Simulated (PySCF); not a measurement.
**Dipole polarisabilities along the alkaline earths, charge +2**

Calculated with PySCF 2.14 for the ground configurations, without spin-orbit coupling: coupled response for Hartree-Fock and DFT. Mean α in bohr³, C₆ of like pairs in atomic units.

```
                                                                                          species    α UHF    α PBE   α PBE0    C₆ UHF   C₆ PBE  C₆ PBE0
   Be²⁺ 1s2 (aug-cc-pCVTZ-DK with one added diffuse shell each of s, p, d, f type, spin-free X2C)  0.04806  0.05172  0.05067  0.009852  0.01082  0.01054
  Mg²⁺ [Ne] (aug-cc-pCVTZ-DK with one added diffuse shell each of s, p, d, f type, spin-free X2C)   0.4190   0.4654   0.4500    0.4720   0.5340   0.5134
Ca²⁺ [Ar] (aug-cc-pwCVTZ-X2C with one added diffuse shell each of s, p, d, f type, spin-free X2C)    3.230    3.309    3.273     10.59    10.91    10.76
Sr²⁺ [Kr] (aug-cc-pwCVTZ-X2C with one added diffuse shell each of s, p, d, f type, spin-free X2C)    5.794    5.944    5.871     28.16    29.03    28.59
Ba²⁺ [Xe] (aug-cc-pwCVTZ-X2C with one added diffuse shell each of s, p, d, f type, spin-free X2C)    10.55    10.77    10.65     76.49    78.25    77.17
Ra²⁺ [Rn] (aug-cc-pwCVTZ-X2C with one added diffuse shell each of s, p, d, f type, spin-free X2C)    13.34      n/a      n/a     117.0      n/a      n/a
```
